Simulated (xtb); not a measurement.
xtb input:

```bash
xtb mol.xyz --gfn 1 --sp --chrg 0 --uhf 0
```
mol.xyz:
```
10

C      2.38758414     0.80079389     0.28585759
C      1.27528264     0.37104425     0.15370877
S     -0.31504656    -0.27778428    -0.03461209
C     -1.29058807     1.20082455    -0.18401224
O     -0.66215839    -0.93827273     1.19242635
O     -0.35052804    -0.98300200    -1.28511759
H      3.37706810     1.17340083     0.40358983
H     -0.96215418     1.75497993    -1.06015422
H     -1.18680797     1.78722519     0.72590300
H     -2.31954179     0.86316428    -0.30733999
```

Q: What final total energy does it print?

A: -21.42173 Eh (GFN1-xTB).
